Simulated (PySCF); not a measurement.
NMR parameters from quadrupole coupling constants

Species: C₆H₁₄O₂P (charge -1).
Structure used (GFN2-xTB), in Å, numbered top down from 1:
```xyz
23
C6H14O2P angstrom
C     -2.616   -0.928   -0.061
C     -1.412   -0.063   -0.390
C     -1.681    1.397   -0.079
P     -0.034   -0.771    0.688
O     -0.381   -0.536    2.119
O      0.266   -2.160    0.235
C      1.422    0.338    0.225
C      1.762    0.241   -1.250
C      2.558   -0.176    1.090
H     -2.364   -1.971   -0.244
H     -2.849   -0.822    0.997
H     -3.496   -0.659   -0.653
H     -1.157   -0.191   -1.447
H     -2.631    1.726   -0.510
H     -0.889    2.036   -0.468
H     -1.723    1.522    1.001
H      1.201    1.374    0.502
H      1.780   -0.809   -1.535
H      1.017    0.751   -1.860
H      2.741    0.683   -1.461
H      3.476    0.406    0.964
H      2.250   -0.145    2.134
H      2.755   -1.216    0.833
```

Computed at PBE0/pcSseg-1 (PySCF, non-relativistic):

```tsv
atom	environment	nucleus	spin I	Q (b)	CQ = χzz (MHz)	η
O5	oxygen bonded to P	17O	5/2	-0.0256	-4.483	0.171
```

Question: Recover the principal values of the field gradient from CQ = 234.96 MHz × Q × Vzz, η = (Vxx − Vyy)/Vzz and a zero trace.

Answer: The tensor is traceless, so η fixes the two smaller values:

```csv
atom,Vxx (au),Vyy (au),Vzz (au),Vzz (10²¹ V/m²)
O5,-0.309,-0.436,0.745,7.24
```

Question: Give the quadrupolar product PQ = |CQ|√(1 + η²/3), the quadrupolar frequency νQ = 3|CQ|/[2I(2I − 1)] and the Larmor frequency ν0 = |g| × 7.62259 MHz/T × B at 14.1 T, with g(17O) = −0.75752.

Answer: 
| atom | PQ (MHz) | νQ (MHz) | ν0 (MHz) | νQ/ν0 |
| --- | --- | --- | --- | --- |
| O5 | 4.505 | 0.672 | 81.42 | 0.008 |

For O5: PQ = 4.483 × 1.0049, νQ = 4.483 × 0.1500, ν0 = 5.7742 MHz/T × 14.1 T.

Question: Second-order quadrupolar shift of the central transition's centre of gravity (half-integer spins, νQ < ν0/10) at 14.1, 18.8 and 23.5 T.

Answer: δ = −(3/40)(PQ/ν0)² [I(I + 1) − 3/4]/[I²(2I − 1)²], in ppm:

```json
{"site": "17O at O5", "14.1 T": "-18.4", "18.8 T": "-10.3", "23.5 T": "-6.61"}
```

Solvent, lattice and vibrations would change these gradients. Geometry: GFN2-xTB, one conformer, isolated ion. The pcSseg-1 basis has no diffuse functions, a weakness for an anion. GFN2-xTB bond lengths can be off by several hundredths of an ångström, more for odd bonds, and the gradients follow them. With a basis this small, the couplings can be 20 % off.

The run behind these numbers computed NMR shieldings as well. Time: 51 s; peak memory 1.1 GiB. Hardware: an Arm Neoverse V1 with one thread, shared host.
